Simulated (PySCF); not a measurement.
**Static response to an electric field**

Species: C4H6F4Si.
Cartesian coordinates in Å at the GFN2-xTB level; atoms count from 1:
```
atom  x, y, z in Å
C1    -2.5043   -0.3977    0.7700
Si2   -1.5314    0.4556   -0.6136
C3     0.2661   -0.1731   -0.4698
F4     0.3943   -1.4927   -0.6881
C5     1.3484    0.5366   -0.1743
C6     2.7242   -0.0457   -0.0643
F7     3.1394   -0.6386   -1.1960
F8     3.6336    0.9014    0.2201
F9     2.8272   -0.9690    0.9079
H10   -2.4352   -1.4798    0.6856
H11   -2.1278   -0.1197    1.7518
H12   -3.5560   -0.1300    0.7306
H13   -1.4663    1.9098   -0.4603
H14   -1.9943    0.0569   -1.9433
H15    1.2778    1.5942    0.0047
```

Level: CAM-B3LYP/def2-SVPD (PySCF), static field, nuclei fixed, core orbitals frozen in the response. The polarisability tensor in these axes (au):

```
x   97.65  4.87  0.80
y    4.87 71.55 -0.52
z    0.80 -0.52 67.88
```

Q: What are the eigenvalues, a third of the trace, and Δα (Δα² = ½Σ(αi − αj)² over the three pairs)?

A: Principal values 67.72, 70.81 and 98.54 au; mean 79.02 au = 11.71 Å³ = 13.03 × 10⁻⁴⁰ C²·m²/J; Δα = 29.40 au (37 % of the mean).

Q: What is the dipole moment, and where does it point?

A: (-3.73, 1.72, 0.36) D, 4.12 D in size, pointing from the negative to the positive side. Measured along this direction, the outermost atoms are F7 at the negative end and H12 at the positive end.

Q: Traceless (Buckingham) quadrupole moment about the centre of nuclear charge: eigenvalues?

A: -2.12, -0.18, 2.30 D·Å. The values depend on the origin, since the dipole doesn't vanish. The electronic extent ⟨r²⟩ about the same centre is 1814 bohr², a root-mean-square distance of 2.52 Å for the 80 electrons.

Q: What would n − 1 = 2πNα be for an ideal gas of these molecules at 400 K and 1 atm, electronic part alone?

A: N = p/kT = 1.8347 × 10¹⁹ cm⁻³, so n − 1 = 2π × N × 11.71 × 10⁻²⁴ cm³ = 1350 × 10⁻⁶ at long wavelengths, for an ideal gas.

Q: Molar refractivity from α?

A: Lorentz–Lorenz: R = (4π/3)N_A α = 2.5225 cm³/(mol·Å³) × 11.71 Å³ = 29.5 cm³/mol, in the limit of long wavelengths.

Q: Form Σ f/ω² (atomic units) for the 8 lowest TDDFT singlets, given as eV and f, and set it beside the mean polarisability, which is this sum over all singlets: 6.93, 0.5029; 7.00, 0.0087; 7.57, 0.0137; 8.15, 0.0097; 8.32, 0.0186; 8.48, 0.0117; 8.58, 0.0008; 8.67, 0.0006.

A: They add up to 8.49 au, 10.7 % of the 79.02 au; the largest single term is 7.74 au, from the state at 6.93 eV. Terms in order: 7.74, 0.13, 0.18, 0.11, 0.20, 0.12, 0.01, 0.01 au. Higher excitations give the rest. The strengths listed sum to 0.567.

Q: What depolarisation ratio follows for Rayleigh scattering of linearly polarised light, taking the static tensor?

A: ρ = 3Δα²/(45ᾱ² + 4Δα²) = 2592.8/(281021 + 3457.1) = 0.00911.

The structure is a single GFN2-xTB conformer in the gas phase; no vibrational or solvent corrections.

The TDDFT CAM-B3LYP/def2-SVPD run behind this (15 atoms in its input) needed 1.7 min of wall time on one thread of Arm Neoverse V1, with a peak memory of 1.1 GiB. The host was shared with other jobs, which can slow a run.
